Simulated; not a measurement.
The numbers below are computed, except where a source is named.
The einsteinium ion Es36+, configuration [Kr] 4d10 4f14 5s2 5p1 (the NIST ground configuration). Level of theory: scalar-relativistic Kohn-Sham, BLYP, spin-polarised, spherical densities, finite nucleus; open shells are filled with parallel spins first (spin-orbit coupling, left out, can overturn this in heavy ions); Fermi nuclear charge, rms radius 5.85 fm (estimated from 0.836 A^(1/3) + 0.57 fm) (a radial shooting solver on a logarithmic mesh with Libxc functionals).

Normalised radial functions P(r) = r R(r), r in bohr:

r,4f down,5d up
0.0009808,0.0000,0.0001
0.001115,0.0000,0.0001
0.001267,0.0000,0.0001
0.001452,0.0000,0.0001
0.00165,0.0000,0.0002
0.001875,0.0000,0.0003
0.002148,0.0000,0.0004
0.002442,0.0000,0.0005
0.002797,0.0000,0.0008
0.003179,0.0000,0.0011
0.003613,0.0000,0.0015
0.00414,0.0000,0.0022
0.004705,0.0000,0.0030
0.005348,0.0001,0.0042
0.006127,0.0001,0.0059
0.006963,0.0002,0.0082
0.007914,0.0003,0.0114
0.009067,0.0004,0.0160
0.01031,0.0007,0.0220
0.01171,0.0011,0.0300
0.01342,0.0018,0.0417
0.01525,0.0028,0.0563
0.01733,0.0043,0.0756
0.01986,0.0069,0.1025
0.02257,0.0107,0.1350
0.02565,0.0163,0.1758
0.02939,0.0255,0.2294
0.0334,0.0384,0.2900
0.03827,0.0586,0.3645
0.04349,0.0863,0.4422
0.04943,0.1253,0.5229
0.05664,0.1833,0.6043
0.06437,0.2577,0.6661
0.07316,0.3556,0.7003
0.08382,0.4897,0.6895
0.09526,0.6464,0.6194
0.1083,0.8322,0.4799
0.124,1.0559,0.2527
0.141,1.2805,-0.0241
0.1602,1.5024,-0.3340
0.1836,1.7115,-0.6495
0.2086,1.8581,-0.8739
0.2371,1.9331,-0.9685
0.2717,1.9162,-0.8773
0.3088,1.8041,-0.5963
0.3509,1.6079,-0.1535
0.4021,1.3313,0.4161
0.457,1.0393,0.9394
0.5236,0.7340,1.3592
0.595,0.4829,1.5408
0.6763,0.2871,1.4893
0.7748,0.1453,1.2275
0.8806,0.0667,0.8837
1.001,0.0263,0.5486
1.147,0.0081,0.2779
1.303,0.0022,0.1219
1.481,0.0005,0.0434
1.697,0.0001,0.0113
1.929,0.0000,0.0024

4f down: eigenvalue -1646.6 eV, 0 radial nodes, <r> = 0.298 bohr, 90 % of the charge inside 0.454 bohr. 5d up (empty): eigenvalue -1093.2 eV, 2 radial nodes at r = 0.140, 0.365 bohr, <r> = 0.618 bohr, 90 % of the charge inside 0.872 bohr.

The calculation behind this took 0.35 s of wall time on one thread (processor not recorded).
